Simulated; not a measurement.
One change: `[CH3][Al]([OH])[SiH3]` becomes `CB(O)[SiH3]`.

PBE0-D4/def2-TZVP geometries, multiplicity 1. Each molecule was computed in one conformer, which needn't be the lowest.

| property | `[CH3][Al]([OH])[SiH3]` |
| --- | --- |
| ideal-gas entropy at 298 K and 1 bar (rigid rotor, harmonic PBE0-D4/def2-TZVP) / J/(mol·K) | 380 |
| HOMO–LUMO gap (PBE0/def2-TZVPP) / eV | 6.24 |
| HOMO energy (ωB97M-V/def2-TZVPP) / eV | -9.32 |
| size of the dipole moment (B3LYP/def2-TZVPP) / D | 0.14 |
| HOMO–LUMO gap (PBE/def2-TZVPP) / eV | 4.36 |
| HOMO energy (PBE/def2-TZVPP) / eV | -6.18 |

Task: Give the same properties after the change, and the shifts. (Best estimate.)

Result: The calculation gave: 
```csv
property,`CB(O)[SiH3]`,shift
"ideal-gas entropy at 298 K and 1 bar (rigid rotor, harmonic PBE0-D4/def2-TZVP) / J/(mol·K)",339,-41
HOMO–LUMO gap (PBE0/def2-TZVPP) / eV,6.95,0.71
HOMO energy (ωB97M-V/def2-TZVPP) / eV,-9.82,-0.50
size of the dipole moment (B3LYP/def2-TZVPP) / D,0.51,0.37
HOMO–LUMO gap (PBE/def2-TZVPP) / eV,4.75,0.39
HOMO energy (PBE/def2-TZVPP) / eV,-6.41,-0.23
```

With PBE0 the HOMO falls by 0.36 eV and the LUMO rises by 0.34 eV, so the gap widens by about 0.70 eV. PBE moves the HOMO by -0.23 eV and ωB97M-V by -0.50 eV. Dipoles are sizes alone; their direction can turn. Modes under 60 cm⁻¹, often nearly free rotors, make the harmonic entropy too high.

B3LYP here is the variant with VWN-RPA as its local correlation; programs differ in this.

Positive LUMOs are unbound, so they and the gaps depend on the basis.

Wall times of runs on species here (11 atoms): PBE0-D4/def2-TZVPP single point (2 runs), 3.1 to 3.8 s each; B97M-V/def2-TZVPP single point (2 runs), 7 to 11 s each; wB97M-V/def2-TZVPP single point (2 runs), 11 to 16 s each; PBE0-D4/def2-TZVP relaxation (2 runs), 63 to 85 s each; PBE0-D4/def2-TZVP vibrational analysis (2 runs), 2.7 to 3.1 min each. They ran on 2 threads of Intel Xeon Platinum 8259CL or Intel Xeon Platinum 8488C. The hosts were shared, and the program was a development build.
